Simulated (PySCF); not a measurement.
An unknown is described by computed data only.

Elements present: C, F, H and N. Monoisotopic mass: 119.0547 u.

| Quantity | Value |
| --- | --- |
| Rotational structure | rotational constants A, B, C: 2.890, 1.678, 1.133 GHz [GFN2-xTB] |
| Dipole | 0.84 D [PBE0/def2-SVPD] |
| Polarisability | 66.5 au [PBE0/def2-SVPD] |
| 1H NMR | chemical shifts (computed TMS as zero) by class: 5.40 (2 H), 4.05 (2 H), 3.85 (2 H), 1.10 (1 H) ppm [GIAO PBE0/pcSseg-1] |
| UV, first state | lowest singlet excitation: 5.71 eV (217 nm, f = 0.014) [TDDFT PBE0/def2-SVPD] |
| 13C NMR | chemical shifts (computed TMS as zero) by class: 170.7 (1 C), 121.3 (1 C), 77.7 (1 C), 55.3 (1 C), 55.1 (1 C) ppm [GIAO PBE0/pcSseg-1] |
| NMR, other nuclei | isotropic shieldings of nuclei other than C and H, by class: 230 (1 N), 309 (1 F), 424 (1 F) ppm [GIAO PBE0/pcSseg-1] |
| Triplet | lowest triplet excitation (Tamm–Dancoff): 4.31 eV [TDA PBE0/def2-SVPD] |

The electronic properties come from PySCF, for the isolated species, density fitting. Levels stand in brackets. Geometry: GFN2-xTB, one conformer, isolated molecule. NMR values are class means; diastereotopic atoms form classes of their own.

Problem. Which formula fits the mass and the elements?

Solution. C5H7F2N (calculated 119.0547). No other formula that holds each of these elements comes within 0.0003 u with a fitting electron parity and a possible valence count.

Problem. What is the compound? Reason from the data.

Solution. Numbering: `[F:1][CH2:2][C:3]1=[C:4]([F:5])[CH2:6][NH:7][CH2:8]1`. Its formula, C5H7F2N, gives 2 degrees of unsaturation: 1 ring and 1 π bond in the structure found. 5 carbons fall into 5 classes; from least to most shielded: vinylic C–F carbon [C4] (170.7 ppm), fully substituted alkene carbon [C3] (121.3 ppm), sp3 C–F carbon [C2] (77.7 ppm), ring sp3 carbon bound to nitrogen [C6] (55.3 ppm), ring sp3 carbon bound to nitrogen [C8] (55.1 ppm). Hydrogen classes from least to most shielded: 2 H on an sp3 C–F carbon, C2 (5.40 ppm, a mean of values up to 0.6 ppm apart in this geometry), 2 H on an sp3 carbon bound to nitrogen, C8 (4.05 ppm), 2 H on an sp3 carbon bound to nitrogen, C6 (3.85 ppm), 1 H on a secondary amine nitrogen, N7 (1.10 ppm). The other shieldings belong to: 230 ppm, secondary amine nitrogen [N7]; 309 ppm, vinyl fluorine [F5]; 424 ppm, alkyl fluorine [F1]. The optimised geometry has point group C1 and is an asymmetric top. Structure: `FCC1=C(F)CNC1`. Computed isomers that give other values at the same levels: `[H]/N=C1\CC[C@@H]1C(F)F` (rotational constant A: 3.381 GHz; this holds for the one conformer computed); `C=C/C(=N\C)C(F)F` (13C chemical shifts (computed TMS as zero) by class: 168.2 (1 C), 138.0 (1 C), 126.4 (1 C), 126.3 (1 C), 38.9 (1 C) ppm); `CC[C@H](C#N)C(F)F` (13C chemical shifts (computed TMS as zero) by class: 122.0 (1 C), 120.3 (1 C), 40.4 (1 C), 21.9 (1 C), 14.3 (1 C) ppm). The assignments are read from this structure; whether some other isomer fits the data as well wasn't checked.

Time and hardware: 5 timed runs behind this (inputs of 15 atoms) took 18 to 44 s of wall time each (median 39 s), on one thread of various Arm Neoverse and Intel Xeon processors (where recorded). For example: PBE0/pcSseg-1 NMR shielding (3 runs), 18 to 44 s each; TDDFT PBE0/def2-SVPD, 42 s. This isn't a like-for-like benchmark. Some hosts were shared, so the times are rough.
